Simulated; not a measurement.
**Cost against result**

Saddle point of C$_{2}$H$_{4}$BrF, singlet (C₂H₄BrF (CC(F)Br) → C₂H₃F (C=CF) + HBr; bonds formed: Br1–H8; bonds broken: Br1–C2, C5–H8), PBE0-D4/def2-TZVP structure:

```xyz
8
angstrom
Br -1.6673 -1.1946 1.3297
C -0.3394 0.4215 -0.6022
F -0.6208 -0.1592 -1.7157
H -1.0706 1.1597 -0.2916
C 0.8157 0.0837 0.1006
H 1.1902 0.8520 0.7707
H 1.5466 -0.5192 -0.4277
H 0.1456 -0.6439 0.8363
```

Barriers are electronic and count from the start structure reached by relaxing down the imaginary mode.

Program: an electronic-structure code. Basis: as named in each row. Cores are frozen in the correlated methods. Filled d shells of the heavier atoms are correlated. The def2 sets are not built for correlating such inner shells, so the correlated values are less sure here. B3LYP uses VWN-RPA correlation. Extrapolation: Hartree–Fock as exp(−7.88 √X), correlation as X^−2.97.

Times are rough, for one single point on 4 threads of a shared host (Intel Xeon Platinum 8259CL).

The estimate by CCSD(T) at an estimated basis limit (MP2 extrapolated from triple and quadruple zeta, plus CCSD(T) − MP2 in triple zeta) is 57.41 kcal/mol.

```
      method       basis  time (s)  barrier (kcal/mol)  method less estimate
          HF      STO-3G   under 1              120.20                 62.79
      PBE-D4      STO-3G   under 1               73.18                 15.77
       SPW92    def2-SVP   under 1               45.80                -11.61
      PBE-D4    def2-SVP   under 1               45.76                -11.65
    B3LYP-D4       6-31G   under 1               51.34                 -6.07
       SPW92  def2-TZVPP   under 1               45.90                -11.51
     PBE0-D4    def2-SVP         1               52.43                 -4.98
      PBE-D4  def2-TZVPP         1               46.03                -11.38
     BLYP-D4  def2-TZVPP         1               44.42                -12.98
    B3LYP-D4  def2-TZVPP         2               49.70                 -7.71
    BHLYP-D4  def2-TZVPP         2               55.70                 -1.71
     PBE0-D4  def2-TZVPP         2               52.24                 -5.16
   r2SCAN-D4  def2-TZVPP         2               48.58                 -8.83
CAM-B3LYP-D4  def2-TZVPP         3               54.12                 -3.29
  r2SCAN0-D4  def2-TZVPP         3               53.18                 -4.22
     wB97M-V    def2-SVP         4               55.86                 -1.54
  RPA on PBE  def2-TZVPP         4               56.24                 -1.16
     CCSD(T)    def2-SVP         4               59.20                  1.79
      B2PLYP  def2-TZVPP         4               53.21                 -4.20
    PBE-QIDH  def2-TZVPP         4               57.55                  0.14
      B97M-V  def2-TZVPP         5               50.75                 -6.65
     wB97X-V  def2-TZVPP         6               57.37                 -0.04
     wB97M-V  def2-TZVPP         6               55.13                 -2.28
         MP2  def2-QZVPP        16               59.60                  2.19
     CCSD(T)  def2-TZVPP        64               58.20                  0.79
```

All methods are single points on the PBE0-D4 structures.

No T1 diagnostic of these runs exceeds 0.022.
